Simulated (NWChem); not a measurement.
System: C4H14B2; SMILES of its parts CBC.CBC

Input file for NWChem:

```
start job
memory heap 200 mb stack 900 mb global 1100 mb
geometry units angstroms noautosym nocenter noautoz
  B      0.000000     0.912329     0.000000
  B      0.000000    -0.912329     0.000000
  H      0.000000     0.000000     0.982381
  C      1.369214     1.718158     0.000000
  H      1.414679     2.380436    -0.880783
  H      2.276568     1.098281     0.000000
  H      1.414679     2.380436     0.880783
  C     -1.369214     1.718158     0.000000
  H     -1.414679     2.380436    -0.880783
  H     -1.414679     2.380436     0.880783
  H     -2.276568     1.098281     0.000000
  H      0.000000     0.000000    -0.982381
  C      1.369214    -1.718158     0.000000
  H      1.414679    -2.380436    -0.880783
  H      1.414679    -2.380436     0.880783
  H      2.276568    -1.098281     0.000000
  C     -1.369214    -1.718158     0.000000
  H     -1.414679    -2.380436    -0.880783
  H     -2.276568    -1.098281     0.000000
  H     -1.414679    -2.380436     0.880783
end
basis spherical
  * library sto-3g
end
dft
  xc b3lyp
  iterations 150
end
property
  response 1 0.0773
end
task dft property
```

Parts of the log:

```
             Northwest Computational Chemistry Package (NWChem) 7.3.0
             --------------------------------------------------------

                             Geometry "geometry" -> ""
                             -------------------------

 Output coordinates in angstroms (scale by  1.889725989 to convert to a.u.)

  No.       Tag          Charge          X              Y              Z
 ---- ---------------- ---------- -------------- -------------- --------------
    1 B                    5.0000     0.00000000     0.91232900     0.00000000
    2 B                    5.0000     0.00000000    -0.91232900     0.00000000
    3 H                    1.0000     0.00000000     0.00000000     0.98238100
    4 C                    6.0000     1.36921400     1.71815800     0.00000000
    5 H                    1.0000     1.41467900     2.38043600    -0.88078300
    6 H                    1.0000     2.27656800     1.09828100     0.00000000
    7 H                    1.0000     1.41467900     2.38043600     0.88078300
    8 C                    6.0000    -1.36921400     1.71815800     0.00000000
    9 H                    1.0000    -1.41467900     2.38043600    -0.88078300
   10 H                    1.0000    -1.41467900     2.38043600     0.88078300
   11 H                    1.0000    -2.27656800     1.09828100     0.00000000
   12 H                    1.0000     0.00000000     0.00000000    -0.98238100
   13 C                    6.0000     1.36921400    -1.71815800     0.00000000
   14 H                    1.0000     1.41467900    -2.38043600    -0.88078300
   15 H                    1.0000     1.41467900    -2.38043600     0.88078300
   16 H                    1.0000     2.27656800    -1.09828100     0.00000000
   17 C                    6.0000    -1.36921400    -1.71815800     0.00000000
   18 H                    1.0000    -1.41467900    -2.38043600    -0.88078300
   19 H                    1.0000    -2.27656800    -1.09828100     0.00000000
   20 H                    1.0000    -1.41467900    -2.38043600     0.88078300

 Effective nuclear repulsion energy (a.u.)     223.9485119450

                              NWChem Property Module
                              ----------------------

                                 NWChem DFT Module
                                 -----------------

 Summary of "ao basis" -> "ao basis" (spherical)
 ------------------------------------------------------------------------------
       Tag                 Description            Shells   Functions and Types
 ---------------- ------------------------------  ------  ---------------------
 B                           sto-3g                  3        5   2s1p
 H                           sto-3g                  1        1   1s
 C                           sto-3g                  3        5   2s1p

            General Information
            -------------------
          SCF calculation type: DFT
          Wavefunction type:  closed shell.
          No. of atoms     :    20
          No. of electrons :    48
           Alpha electrons :    24
            Beta electrons :    24
          Charge           :     0
          Spin multiplicity:     1
          Use of symmetry is: off; symmetry adaption is: off
          Maximum number of iterations: 150
          AO basis - number of functions:    44
                     number of shells:    32
          Convergence on energy requested:  1.00D-06
          Convergence on density requested:  1.00D-05
          Convergence on gradient requested:  5.00D-04

              XC Information
              --------------
                         B3LYP Method XC Potential
                     Hartree-Fock (Exact) Exchange  0.200
                        Slater Exchange Functional  0.800 local
                    Becke 1988 Exchange Functional  0.720 non-local
              Lee-Yang-Parr Correlation Functional  0.810
                  VWN I RPA Correlation Functional  0.190 local

             Grid Information
             ----------------
          Grid used for XC integration:  medium
          Radial quadrature: Mura-Knowles
          Angular quadrature: Lebedev.
          Tag              B.-S. Rad. Rad. Pts. Rad. Cut. Ang. Pts.
          ---              ---------- --------- --------- ---------
          B                   0.85       49          10.0       434
          H                   0.35       45          12.0       434
          C                   0.70       49          12.0       434
          Grid pruning is: on
          Number of quadrature shells:   924
          Spatial weights used:  Erf1

      Superposition of Atomic Density Guess
      -------------------------------------

 Sum of atomic energies:        -203.56066842

      Non-variational initial energy
      ------------------------------

 Total energy =    -204.887526
 1-e energy   =    -721.218518
 2-e energy   =     292.382479
 HOMO         =      -0.182776
 LUMO         =       0.276247

   convergence    iter        energy       DeltaE   RMS-Dens  Diis-err
 ---------------- ----- ----------------- --------- --------- ---------
 d= 0,ls=0.0,diis     1   -208.0234498606 -4.32D+02  1.89D-02  3.03D-01
 d= 0,ls=0.0,diis     2   -208.0743613656 -5.09D-02  5.59D-03  2.26D-02
 d= 0,ls=0.0,diis     3   -208.0779899842 -3.63D-03  1.68D-03  4.22D-03
 d= 0,ls=0.0,diis     4   -208.0788220565 -8.32D-04  9.42D-05  6.62D-06
 d= 0,ls=0.0,diis     5   -208.0788226478 -5.91D-07  3.75D-05  3.31D-06
 d= 0,ls=0.0,diis     6   -208.0788231477 -5.00D-07  9.74D-07  7.23D-10

         Total DFT energy =     -208.078823147711
      One electron energy =     -722.308228938550
           Coulomb energy =      325.484746694065
    Exchange-Corr. energy =      -35.203852848253
 Nuclear repulsion energy =      223.948511945028

 Numeric. integr. density =       48.000027161522

                       DFT Final Molecular Orbital Analysis
                       ------------------------------------

 Vector   22  Occ=2.000000D+00  E=-2.923959D-01
              MO Center= -9.9D-08, -1.3D-08, -1.7D-10, r^2= 4.4D+00
   Bfn.  Coefficient  Atom+Function         Bfn.  Coefficient  Atom+Function
  ----- ------------  ---------------      ----- ------------  ---------------
     3      0.326783   1 B  px                8      0.326783   2 B  px
    14     -0.288509   4 C  px               22     -0.288509   8 C  px
    31     -0.288509  13 C  px               39     -0.288509  17 C  px
    18     -0.192558   6 H  s                27      0.192558  11 H  s
    36     -0.192558  16 H  s                43      0.192558  19 H  s

 Vector   23  Occ=2.000000D+00  E=-2.782689D-01
              MO Center=  7.0D-08,  5.8D-08,  6.2D-09, r^2= 4.8D+00
   Bfn.  Coefficient  Atom+Function         Bfn.  Coefficient  Atom+Function
  ----- ------------  ---------------      ----- ------------  ---------------
     4      0.293593   1 B  py                9     -0.293593   2 B  py
    15     -0.249003   4 C  py               23     -0.249003   8 C  py
    32      0.249003  13 C  py               40      0.249003  17 C  py
    11     -0.171099   3 H  s                28     -0.171099  12 H  s
    14     -0.156708   4 C  px               22      0.156708   8 C  px

 Vector   24  Occ=2.000000D+00  E=-2.575428D-01
              MO Center=  8.2D-09,  2.1D-08, -7.9D-11, r^2= 4.4D+00
   Bfn.  Coefficient  Atom+Function         Bfn.  Coefficient  Atom+Function
  ----- ------------  ---------------      ----- ------------  ---------------
     3      0.327665   1 B  px                8     -0.327665   2 B  px
    14     -0.306286   4 C  px               22     -0.306286   8 C  px
    31      0.306286  13 C  px               39      0.306286  17 C  px
    18     -0.147082   6 H  s                27      0.147082  11 H  s
    36      0.147082  16 H  s                43     -0.147082  19 H  s

 Vector   25  Occ=0.000000D+00  E= 8.548535D-02
              MO Center=  1.5D-09, -4.2D-09,  5.0D-10, r^2= 2.7D+00
   Bfn.  Coefficient  Atom+Function         Bfn.  Coefficient  Atom+Function
  ----- ------------  ---------------      ----- ------------  ---------------
     5      0.743889   1 B  pz               10     -0.743889   2 B  pz
    17      0.158212   5 H  s                19     -0.158212   7 H  s
    25      0.158212   9 H  s                26     -0.158212  10 H  s
    34     -0.158212  14 H  s                35      0.158212  15 H  s
    42     -0.158212  18 H  s                44      0.158212  20 H  s

 Vector   26  Occ=0.000000D+00  E= 2.918869D-01
              MO Center=  2.4D-09, -1.5D-07,  1.0D-08, r^2= 2.4D+00
   Bfn.  Coefficient  Atom+Function         Bfn.  Coefficient  Atom+Function
  ----- ------------  ---------------      ----- ------------  ---------------
     2      0.813662   1 B  s                 7     -0.813662   2 B  s
     4     -0.676831   1 B  py                9     -0.676832   2 B  py
    18     -0.196429   6 H  s                27     -0.196429  11 H  s
    36      0.196429  16 H  s                43      0.196429  19 H  s
    14      0.180222   4 C  px               22     -0.180222   8 C  px

 Vector   27  Occ=0.000000D+00  E= 3.046577D-01
              MO Center= -2.5D-08,  1.5D-07, -5.1D-09, r^2= 2.9D+00
   Bfn.  Coefficient  Atom+Function         Bfn.  Coefficient  Atom+Function
  ----- ------------  ---------------      ----- ------------  ---------------
    11      0.671364   3 H  s                28      0.671364  12 H  s
     4      0.573238   1 B  py                9     -0.573237   2 B  py
    18      0.272716   6 H  s                27      0.272716  11 H  s
    36      0.272716  16 H  s                43      0.272716  19 H  s
    13     -0.260831   4 C  s                21     -0.260831   8 C  s

     Multipole analysis of the density
     ---------------------------------

     L   x y z        total         alpha         beta         nuclear
     -   - - -        -----         -----         ----         -------
     0   0 0 0     -0.000000    -24.000000    -24.000000     48.000000

     1   1 0 0     -0.000000     -0.000000     -0.000000      0.000000
     1   0 1 0     -0.000000     -0.000000     -0.000000     -0.000000
     1   0 0 1      0.000000      0.000000      0.000000      0.000000

     2   2 0 0    -30.365749   -161.124253   -161.124253    291.882757
     2   1 1 0     -0.000000     -0.000000     -0.000000     -0.000000
     2   1 0 1     -0.000000     -0.000000     -0.000000      0.000000
     2   0 2 0    -29.992757   -245.918783   -245.918783    461.844808
     2   0 1 1     -0.000000     -0.000000     -0.000000      0.000000
     2   0 0 2    -28.558933    -28.807225    -28.807225     29.055516

 *** CALLING NEW AORESP DRIVER FOR CLOSED AND OPEN SHELLS ***
 Entering AOResponse driver routine

--------------------------------------------------------------------------------

          -----------------------------------------------
          Solving response equations for perturbing field
          -----------------------------------------------

 number of frequencies:     1
 frequency in a.u.:  0.7730000E-01
 Perturbing field: electric
 Using El. Dipole Length Gauge

 Setting up CPKS with frequency omega =      0.07730000 a.u.

                            NWChem Dynamic CPHF Module
                            --------------------------

    scftype = RHF
    nclosed =   24
      nopen =    0
  variables =      960
  num. vecs =        3
  tolerance =   1.0D-04
  max. iter =   50

 SCF residual:    6.6326833190914069E-006

Iterative solution of linear equations
  No. of variables      960
  No. of equations        3
  Maximum subspace       30
       Convergence  1.0D-04

   iter   nsub   residual    time
   ----  ------  --------  ---------
     1      3    2.07D+00      10.7
     2      6    9.84D-01      14.2
     3      9    6.14D-02      17.8
     4     12    1.01D-02      21.2
     5     15    4.22D-03      24.6
     6     18    5.62D-05      28.9

 Electric Dipole Response Matrix (nonzero elements):

              1        2        3
    1   37.1832   0.0000  -0.0000
    2    0.0000  50.8674  -0.0000
    3   -0.0000  -0.0000  29.4572

 ------------------------------------------
 average:        39.16926 + I       0.00000

 DFT Linear Response polarizability / au
 Frequency  =       0.0773000 / au
 Wavelength =     589.4353558 / nm
              X              Y              Z
 -----------------------------------------------
 X      37.1831569      0.0000001     -0.0000000
 Y       0.0000001     50.8673790     -0.0000000
 Z      -0.0000000     -0.0000000     29.4572323
 -----------------------------------------------
 Eigenvalues =      37.1831569     50.8673790     29.4572323
 Isotropic   =      39.1692561
 Anisotropic =      18.7795398
 -----------------------------------------------

 Magnetic Dipole Response Matrix (nonzero elements):

 Exiting AOResponse driver routine
```

Level: B3LYP/STO-3G. STO-3G and 3-21G are far too small for this property and stand as cheap habits. All runs use the structure optimised with PBE0/def2-SVP. Not confirmed as a minimum by frequencies.
